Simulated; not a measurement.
H2Si2 (SMILES [SiH].[SiH]), singlet, geometry from GFN2-xTB, with bond 4-2 at 1.4 times its length; SC-NEVPT2/def2-SVP, CASSCF(6,5).

The program was given this input:
Input:
```yaml
crystal:
  periodic: [false, false, false]
  atoms:
    - {symbol: Si, position_ang: [0.59271063, 0.95845026, -0.03926627]}
    - {symbol: Si, position_ang: [-0.59085046, -0.95760218, -0.07326970]}
    - {symbol: H, position_ang: [1.72758118, 0.44422945, 0.81991572]}
    - {symbol: H, position_ang: [-2.21873284, -0.25550288, 1.08713087]}
basis:
  gaussian:
    orbitals: def2-SVP
magnetization: {spin_polarized: false}
correlation: {method: sc_nevpt2, electrons: all, active_space: {window: {electrons: 6, orbitals: 5}}}
```

What the program printed (banner, timings and long lists left out):

```
Functional definition: HF
436 factors; integrals over basis functions are off by at most 9.7e-4 eV
mean field evaluation 1: about -15745.4647 eV, gradient 8.0e0 eV
mean field evaluation 2: about -15745.4653 eV, gradient 8.0e0 eV
mean field evaluation 4: about -15746.1180 eV, gradient 1.4e0 eV
mean field evaluation 8: about -15746.1847 eV, gradient 2.2e-1 eV
mean field -15746.18713130 eV, -578.6617039261 hartree, gradient 2.7e-6 eV, S^2 0.000000; 0 other end points of the search recorded, 0 dependent functions left out; unrestricted orbitals would lower it
reference -15746.18713130 eV, -578.6617039261 hartree; 15, 15 occupied and 31, 31 virtual orbitals, 436 factors
state -15747.45098181 eV, -578.7081495760 hartree
state -15747.45098181 eV, -578.7081495760 hartree; corrected -15751.29439991 eV, -578.8493925857 hartree
state -15747.44234608 eV, -578.7078322185 hartree
state -15747.44234608 eV, -578.7078322185 hartree; corrected -15751.27790994 eV, -578.8487865907 hartree
state -15747.45098181 eV, -578.7081495760 hartree; corrected -15751.29439991 eV, -578.8493925857 hartree
state -15747.34872246 eV, -578.7043916142 hartree
state -15747.34872246 eV, -578.7043916142 hartree; corrected -15751.42582352 eV, -578.8542223145 hartree
state -15747.34872246 eV, -578.7043916142 hartree; corrected -15751.42582352 eV, -578.8542223145 hartree
WARN: the results are in doubt because another end's mean lies 0.102 eV lower, and its corrected mean 0.131 eV higher
Total energy: -15751.42582352 eV, -578.8542223145 hartree
In doubt: another end's mean lies 0.102 eV lower, and its corrected mean 0.131 eV higher
```
